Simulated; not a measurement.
Ge3+, 29 electrons, occupied as [Ar] 3d9 4s1 5s1 (not the ground configuration). Calculated with a radial shooting solver on a logarithmic mesh with Libxc functionals: scalar-relativistic Kohn-Sham, revPBE, spin-polarised, spherical densities, finite nucleus; open shells are filled with parallel spins first; Fermi nuclear charge, rms radius 4.0742 fm.

Radial electron density D(r) = 4 pi r^2 rho(r):

```
   r/bohr * D(r) (the largest magnitude, 45.8, reaches the edge; | marks zero)
 0.001565 |*
  0.00207 | *
 0.002761 |  *
 0.003653 |   *
 0.004834 |      *
 0.006447 |         *
  0.00853 |               *
  0.01129 |                      *
  0.01505 |                              *
  0.01992 |                                      *
  0.02635 |                                             *
  0.03515 |                                              *
  0.04651 |                                           *
  0.06154 |                                      *
  0.08207 |                                       *
   0.1086 |                                               *
   0.1437 |                                                      *
   0.1916 |                                                *
   0.2536 |                                *
   0.3355 |                          *
   0.4475 |                                *
   0.5921 |                               *
   0.7834 |                    *
    1.045 |        *
    1.382 |  *
    1.829 |*
     2.44 *
    3.228 *
    4.271 *
    5.697 *
    7.537 *
```

D(r) has 4 maxima, at r = 0.0330, 0.148, 0.513, 3.52 bohr, and minima at 0.0694, 0.325, 2.64 bohr, inside which lie 2.08, 10.92, 28.06 electrons.

Timing: the run behind this took 0.28 s (wall time) on one thread (processor not recorded).
